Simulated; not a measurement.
AlH2(nPr) (C3H9Al), relaxed as a singlet with RKS r2SCAN-D4/def2-SVP, starting from the GFN2-xTB geometry. Force threshold 0.02 eV/Å.

Start:

```tsv
atom	x (Å)	y (Å)	z (Å)
Al1	2.346	0.449	0.353
H2	3.057	0.117	1.690
H3	3.308	0.518	-0.861
C4	0.373	0.703	0.200
C5	-0.367	-0.600	-0.174
C6	-1.873	-0.387	-0.291
H7	0.113	1.463	-0.557
H8	-0.060	1.077	1.143
H9	-0.167	-1.364	0.584
H10	0.020	-0.980	-1.125
H11	-2.095	0.347	-1.064
H12	-2.375	-1.317	-0.548
H13	-2.280	-0.026	0.651
```

(1) Estimate the energy that the relaxation releases and the steps that it takes.

(2) Does the start keep its bonding?

(3) Predict the relaxed structure.

Answers

(1) 1.6 kcal/mol, in 4 steps; 7.5 s on 4 threads of Intel Xeon Platinum 8259CL on a shared host. No frequencies were taken in this run, so the end may be a saddle point.

(2) By distances, no bond broke or formed. The bond that changes most is Al1–H3, from 1.55 to 1.59 Å (atoms count from 1).

(3) 
```
atom   x (Å)   y (Å)   z (Å)
 Al1   2.337   0.454   0.355
  H2   3.010   0.111   1.759
  H3   3.265   0.530  -0.940
  C4   0.391   0.705   0.204
  C5  -0.360  -0.590  -0.171
  C6  -1.871  -0.396  -0.293
  H7   0.170   1.478  -0.558
  H8  -0.017   1.094   1.157
  H9  -0.162  -1.376   0.583
 H10   0.027  -0.990  -1.127
 H11  -2.109   0.351  -1.067
 H12  -2.384  -1.335  -0.559
 H13  -2.298  -0.035   0.657
```
Bond lengths: 2 × C–C 1.53 to 1.54 Å; 1 × Al–C 1.97 Å; 7 × C–H 1.10 to 1.11 Å; 2 × Al–H 1.59 Å.
